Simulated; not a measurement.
Predict a relaxed structure of `O=Cc1ccc(C(=O)c2ccccc2)cc1`, charge 0, singlet, at r2SCAN-D4/def2-SVP.


```xyz
26

O    -1.656    2.226   -4.695
C    -1.554    2.803   -3.635
C    -0.971    2.206   -2.410
C    -0.496    0.884   -2.433
C     0.040    0.318   -1.281
C     0.123    1.072   -0.093
C     0.770    0.549    1.158
O     1.349    1.323    1.905
C     0.704   -0.911    1.478
C    -0.353   -1.738    1.058
C    -0.397   -3.077    1.454
C     0.618   -3.602    2.259
C     1.669   -2.782    2.689
C     1.704   -1.441    2.312
C    -0.323    2.405   -0.084
C    -0.881    2.962   -1.231
H    -1.905    3.864   -3.511
H    -0.559    0.326   -3.372
H     0.425   -0.705   -1.302
H    -1.159   -1.327    0.444
H    -1.229   -3.711    1.136
H     0.587   -4.653    2.561
H     2.459   -3.193    3.325
H     2.501   -0.774    2.653
H    -0.218    2.981    0.839
H    -1.247    3.995   -1.225
```
 This is one stationary point.

The r2SCAN-D4/def2-SVP relaxation behind this (26 atoms in its input) took 66 s of wall time on 4 threads of Arm Neoverse V1. Command: `dft run in.yaml --threads 4 --pin off --events-out ev --progress --plain --max-ram 9574MiB`. The host was shared, and the program was a development build.
